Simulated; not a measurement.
A run on CH₅BSSn with other settings.

```yaml
crystal:
  periodic: [false, false, false]
  atoms:
    - {symbol: S, position_ang: [-0.964577, 0.385411, 1.556616]}
    - {symbol: Sn, position_ang: [-1.385852, -0.526941, -0.996895]}
    - {symbol: B, position_ang: [0.463301, 0.631547, 0.362516]}
    - {symbol: C, position_ang: [0.900346, -0.569179, -0.394384]}
    - {symbol: H, position_ang: [-0.726944, -0.893186, 1.901157]}
    - {symbol: H, position_ang: [-1.408427, 1.190903, -1.423810]}
    - {symbol: H, position_ang: [0.703351, 1.775059, 0.137403]}
    - {symbol: H, position_ang: [0.886650, -1.565592, 0.043660]}
    - {symbol: H, position_ang: [1.620651, -0.474221, -1.203364]}
basis:
  gaussian: {orbitals: def2-mTZVP}
hamiltonian: {xc: {name: LC-wPBE}}
```

```sh
$ dft run in.yaml --threads 4 --pin off --events-out ev --progress --plain --max-ram 10444MiB
```

It prints (some lines left out):

```
Functional definition: LC-wPBE
1181 factors; their error is unknown
409 factors; integrals over basis functions are off by at most 1.3e-5 eV
mean field evaluation 1: about -18454.2821 eV, gradient 4.2e1 eV
mean field evaluation 2: about -18455.6318 eV, gradient 3.6e1 eV
mean field evaluation 4: about -18458.8933 eV, gradient 1.1e0 eV
mean field evaluation 8: about -18458.8591 eV, gradient 2.7e-1 eV
mean field evaluation 16: about -18458.8593 eV, gradient 7.3e-5 eV
mean field -18458.85926244 eV, -678.3505660306 hartree, gradient 2.3e-5 eV, S^2 0.000000; 0 other end points of the search recorded, 0 dependent functions left out
reference -18458.85926245 eV, -678.3505660309 hartree; 27, 27 occupied and 84, 84 virtual orbitals, 1181 factors
Total energy: -18458.85926245 eV, -678.3505660309 hartree
```

Run time 1.4 s (4 threads of an Arm Neoverse V1 on a shared host); peak host memory 0.19 GiB.
